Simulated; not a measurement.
Reaction (substitution at a C–Se bond): `C/N=C/[SeH]` + NH₃ → `C/N=C\N` + H₂Se

Program: an electronic-structure code. Geometries: PBE0-D4/def2-TZVP. ΔE: electronic, gas phase. CCSD(T)/CBS adds triple-zeta CCSD(T) − MP2 to the extrapolated MP2 energy (def2 sets, frozen cores). This one scheme is used for every species. Double bonds are as drawn, so ΔE can hold a change between cis and trans. For Se outer-core shells are correlated without core-valence functions, which leaves a few kJ/mol of doubt a bond. Scalar relativity is left out up to krypton. Each species was taken in one conformer, which may not be the lowest.

| species | CCSD(T)/CBS(def2) energy (Eh) |
| --- | --- |
| `C/N=C/[SeH]` | -2534.48349 |
| NH₃ | -56.50880 |
| `C/N=C\N` | -189.09797 |
| H₂Se | -2401.89790 |

Question: Work out ΔE.

Answer: ΔE = (-189.09797) + (-2401.89790) − (-2534.48349) − (-56.50880) = -0.00358 Eh = -9.4 kJ/mol.

Largest T1 diagnostic among the species: 0.013.

In def2-TZVPP, CCSD(T) changes the Hartree–Fock value by +13.7 kJ/mol (the triples alone add +2.1 kJ/mol) and MP2 changes it by +16.4 kJ/mol. From PBE to PBE0 (25 % exact exchange), in def2-TZVPP and without D4, ΔE moves by −4.4 kJ/mol.

Wall times of runs on species here (3 to 10 atoms): PBE0-D4/def2-TZVPP single point (4 runs), 0.46 to 2.7 s each; CCSD(T)/def2-TZVPP single point (4 runs), 1.4 to 90 s each. They ran on 2 to 4 threads of various AMD EPYC, Arm Neoverse and Intel Xeon processors. The hosts were shared with other jobs. The program was a development build.
